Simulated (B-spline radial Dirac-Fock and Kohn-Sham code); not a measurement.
**Pa⁴⁺: scattering cross sections and density moments**

System: the Pa⁴⁺ ion, configuration [Rn] 5f1, inside a Watson sphere of charge -4 and radius 2.7 Å (a model of the Madelung potential; inside it an electron's potential energy is raised by 21.3 eV).

The run's input, task.json:

```json
{"items": [{
  "Z": 91,
  "q": 4,
  "cfg": [[1, 0, 2], [2, 0, 2], [2, 1, 6], [3, 0, 2], [3, 1, 6], [3, 2, 10], [4, 0, 2], [4, 1, 6], [4, 2, 10], [4, 3, 14], [5, 0, 2], [5, 1, 6], [5, 2, 10], [5, 3, 1], [6, 0, 2], [6, 1, 6]],
  "A": 231,
  "rrms": 5.6995,
  "watson": [-4, 2.7],
  "do": ["scatter"],
  "s": [0.0, 0.05, 0.1, 0.15, 0.2, 0.25, 0.3, 0.35, 0.4, 0.45, 0.5, 0.6, 0.7, 0.8, 0.9, 1.0, 1.1, 1.2, 1.4, 1.6, 1.8, 2.0, 2.5, 3.0, 3.5, 4.0, 5.0, 6.0],
  "pz": [0, 0.1, 0.2, 0.3, 0.4, 0.5, 0.6, 0.8, 1.0, 1.2, 1.4, 1.6, 1.8, 2.0, 2.5, 3.0, 4.0, 5.0, 7.0, 10.0, 15.0, 20.0, 30.0, 40.0, 60.0, 100.0],
  "hv_scatter": [2000, 8047.8, 10000, 17479.3, 20000, 30000, 200000, 1000000]
}]}
```

Command: `python xray_run.py task.json out`

Method: configuration-average Dirac-Fock orbitals. Computed with a B-spline atomic structure program.

```
Sum of ⟨r⟩                          : 44.50 bohr
Sum of ⟨r²⟩                         : 47.65 bohr²
Sum of ⟨1/r⟩                        : 769.79 per bohr
Langevin diamagnetic susceptibility : -37.7 × 10⁻⁶ cm³/mol
Lamb shielding (α²/3)Σ⟨1/r⟩         : 13660 ppm
```

Coherent scattering is the Thomson cross section weighted by f₀², without anomalous dispersion; incoherent scattering is Klein-Nishina weighted by S. The Lamb formula is the non-relativistic shielding expression. Electron correlation is left out.

| hν (keV) | coherent (b) | incoherent (b) | incoherent per electron (b) |
| --- | --- | --- | --- |
| 2 | 4581 | 2.378 | 0.0273 |
| 8.0478 | 2512 | 12.44 | 0.143 |
| 10 | 2114 | 14.88 | 0.171 |
| 17.4793 | 1212 | 21.87 | 0.251 |
| 20 | 1032 | 23.53 | 0.270 |
| 30 | 608.4 | 28.34 | 0.326 |
| 200 | 28.86 | 32.34 | 0.372 |
| 1000 | 1.414 | 18.15 | 0.209 |

Incoherent scattering overtakes coherent scattering between 30 and 200 keV.
